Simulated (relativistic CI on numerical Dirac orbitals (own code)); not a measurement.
Radial parameters of Cm⁴⁵⁺

Calculated at this level of theory: Dirac-Coulomb-Breit CI, orbitals from a KLI potential per configuration, model QED (radiative potential, 1s self-energy scaled to tabulated hydrogen-like ionisation energies), unscaled Slater integrals (own radial code, finite nucleus).

Slater integrals F^k, G^k are unscaled and averaged over j, outside the closed core [Ar] 3d10 4p6 4d10; ζ comes from projecting the Hamiltonian with its Breit term on Σ l·s of the shell.

- 4s²4f⁵: F^2(4f,4f) = 368970, F^4(4f,4f) = 241770, F^6(4f,4f) = 177220, ζ(4f) = 41402 cm⁻¹; <r>(4f) = 0.2877, <r^2>(4f) = 0.09413 (bohr units).
- 4s²4f⁴5s: F^2(4f,4f) = 371420, F^4(4f,4f) = 243470, F^6(4f,4f) = 178500, ζ(4f) = 42038, G^3(4f,5s) = 48364 cm⁻¹; <r>(4f) = 0.2861, <r^2>(4f) = 0.09304, <r>(5s) = 0.5135, <r^2>(5s) = 0.2946 (bohr units).
- 4s²4f⁴5p: F^2(4f,4f) = 371600, F^4(4f,4f) = 243600, F^6(4f,4f) = 178600, ζ(4f) = 42102, F^2(4f,5p) = 150020, G^2(4f,5p) = 42310, G^4(4f,5p) = 41208, ζ(5p) = 682020 cm⁻¹; <r>(4f) = 0.286, <r^2>(4f) = 0.09297, <r>(5p) = 0.5449, <r^2>(5p) = 0.3333 (bohr units).

Averages of the first 8 configurations, taken without configuration mixing, which lowers the lowest level and can move excited configurations by several eV; other configurations of the list can lie among them:

| Configuration | Parity | States | Average energy above the lowest level (eV) |
| --- | --- | --- | --- |
| 4s²4f⁵ | odd | 2002 | 62.0 |
| 4s²4f⁴5s | even | 2002 | 472.9 |
| 4s²4f⁴5p | odd | 6006 | 638.6 |
| 4s²4f³5s² | odd | 364 | 900.0 |
| 4s4f⁶ | even | 6006 | 1273.3 |
| 4s²4f³5s5p | even | 4368 | 1061.6 |
| 4s²4f³5p² | odd | 5460 | 1231.7 |
| 4s²4f⁴6s | even | 2002 | 1150.6 |

The calculation behind this took 1.2 s of wall time on one thread (processor not recorded).
